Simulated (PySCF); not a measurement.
CdS, singlet, geometry from GFN2-xTB (such geometries of metal compounds can be far from the true shape) (core potentials on Cd); B3LYP/def2-SVP, TDA in PySCF.

Starting point, a job that works:

PySCF was given this input:
```python
from pyscf import gto, scf, dft, tdscf

mol = gto.M(
    atom='''
Cd   -0.00000000   -0.00000000   -0.55920003
S     0.00000000    0.00000000    1.67760008
''',
    basis='def2-svp',
    ecp={'Cd': 'def2-svp'},
    verbose=4,
)

mf = dft.RKS(mol)
mf.xc = 'b3lyp'
mf.kernel()
td = mf.TDA()
td.nstates = 5
td.kernel()
td.analyze(verbose=3)
```

It converges to -565.82780 Eh.

Edit:
```diff
 td = mf.TDA()
-td.nstates = 5
+td.nstate = 5
 td.kernel()
```

**Question.** What does the program do after this edit?

**Answer.** td.nstate is no attribute, so the default of three states ran. The run ends without an error and gives excitation energies of 0.65, 0.65, 3.74 eV, where the correct input gives 0.65, 0.65, 3.74, 4.14, 4.24 eV.

Edit:
```diff
 mf.xc = 'b3lyp'
+mf.max_cycle = 2
 mf.kernel()
```

**Question.** What happens when this is run?

**Answer.** The response ran on an unconverged SCF. The run doesn't converge: `TD-SCF states [0, 1, 2, 3, 4] not converged.`.

Edit:
```diff
 td.nstates = 5
+td.max_cycle = 1
 td.kernel()
```

**Question.** What happens when this is run?

**Answer.** td.max_cycle is too small. The run doesn't converge: `TD-SCF states [0, 1, 2, 3, 4] not converged.`.

Edit:
```diff
 td.nstates = 5
+td.analyze()
 td.kernel()
```

**Question.** Predict the outcome of the edited job.

**Answer.** td.analyze() was called ahead of td.kernel(). The run stops with an error: `TypeError: unsupported operand type(s) for *: 'NoneType' and 'float'`.
